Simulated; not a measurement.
Species: At II. Configuration: [Hg] 6p4. Calculated with a radial shooting solver on a logarithmic mesh with Libxc functionals: Dirac Kohn-Sham, PBE, spin-unpolarised, spherical densities, point nucleus; open shells fill j = l - 1/2 first.

X-ray form factor f0, the Fourier transform of the density (f0(0) = 84):

| sin(theta)/lambda (1/angstrom) | f0 (electrons) |
|---|---|
| 0.05 | 82.872 |
| 0.1 | 79.885 |
| 0.15 | 75.895 |
| 0.2 | 71.657 |
| 0.25 | 67.569 |
| 0.3 | 63.758 |
| 0.4 | 56.939 |
| 0.5 | 51.044 |
| 0.6 | 45.985 |
| 0.8 | 37.972 |
| 1 | 31.857 |
| 1.25 | 25.825 |
| 1.5 | 21.277 |
| 2 | 15.941 |

Cost: the calculation behind this needed 0.24 s (wall time) on one thread (processor not recorded).
